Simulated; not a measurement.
Reactions of C₂H₆BFOSi, SMILES `BC(=C)O[SiH2]F`.

Computed with an electronic-structure code on PBE0-D4/def2-TZVP structures; ΔE is electronic, products minus reactants. CCSD(T)/CBS adds triple-zeta CCSD(T) − MP2 to the extrapolated MP2 energy (def2 sets, frozen cores). This one scheme is used for every species. Functionals use def2-TZVPP. def2 core potentials past Kr. For Ge, Sn outer-core shells are correlated without core-valence functions, which leaves a few kJ/mol of doubt a bond. Scalar relativity is left out up to krypton. One conformer a species, not always the lowest.

```
                                                                                   reaction  CCSD(T)/CBS(def2) (kJ/mol)
                  `BC(=C)O[SiH2]F` + `N[Si](F)(Cl)Cl` → `F[SiH2]N[Si](F)(Cl)Cl` + `BC(=C)O`                          25
                      `BC(=C)O[SiH2]F` + `C#[C][SnH3]` → `[BH2][SnH2][C]#C` + `C=CO[SiH2]F`                           ?
                                                        `BC(=C)O[SiH2]F` → `O[SiH]1CB(F)C1`                        -156
                                         `BC(=C)O[SiH2]F` + CH₃SH → `BC(=C)SC` + `O[SiH2]F`                         -43
                                                         `BC(=C)O[SiH2]F` → `OC1[SiH2]CB1F`                          60
                          `BC(=C)O[SiH2]F` + `O[SiH](O)O` → `O[SiH](O)O[SiH2]F` + `BC(=C)O`                         -30
                                                         `BC(=C)O[SiH2]F` → `C[Si]1(F)CBO1`                           ?
                                                         `BC(=C)O[SiH2]F` → `BO[SiH](F)C=C`                        -192
                      `BC(=C)O[SiH2]F` + `O[Si](O)(O)O` → `O[Si](O)(O)O[SiH2]F` + `BC(=C)O`                         -29
`BC(=C)O[SiH2]F` + `[SiH3][N]([SiH3])[GeH3]` → `F[SiH2]N([SiH3])[SiH3]` + `BC(=C)[O][GeH3]`                           ?
```

(1) Fill in the missing values. (Best estimate.)

Largest T1 diagnostic: 0.014, for `C#[C][SnH3]`.

Answers

(1) The calculation gave: `BC(=C)O[SiH2]F` + `C#[C][SnH3]` → `[BH2][SnH2][C]#C` + `C=CO[SiH2]F`: +29.7 kJ/mol; `BC(=C)O[SiH2]F` → `C[Si]1(F)CBO1`: -300.8 kJ/mol; `BC(=C)O[SiH2]F` + `[SiH3][N]([SiH3])[GeH3]` → `F[SiH2]N([SiH3])[SiH3]` + `BC(=C)[O][GeH3]`: +15.0 kJ/mol.

Wall times of runs on species here (6 to 13 atoms): PBE0-D4/def2-TZVPP single point (21 runs), 0.35 to 20 s each on 2 to 4 threads, plus one NVIDIA H100 GPU for one of the runs; PBE0-D4/def2-TZVP relaxation (21 runs), 2.7 s to 3.6 min each on 2 to 4 threads, plus one NVIDIA H100 GPU for 2 of the runs; PBE0-D4/def2-TZVP vibrational analysis (13 runs), 7.5 s to 6.5 min each on 2 to 4 threads, plus one NVIDIA H100 GPU for one of the runs; CCSD(T)/def2-TZVPP single point (21 runs), 1.4 s to 16 min each on 2 to 4 threads, plus one NVIDIA H100 GPU for 4 of the runs. They ran on various Arm Neoverse and Intel Xeon processors (where recorded). Some hosts and some GPUs were shared, and the program was a development build.
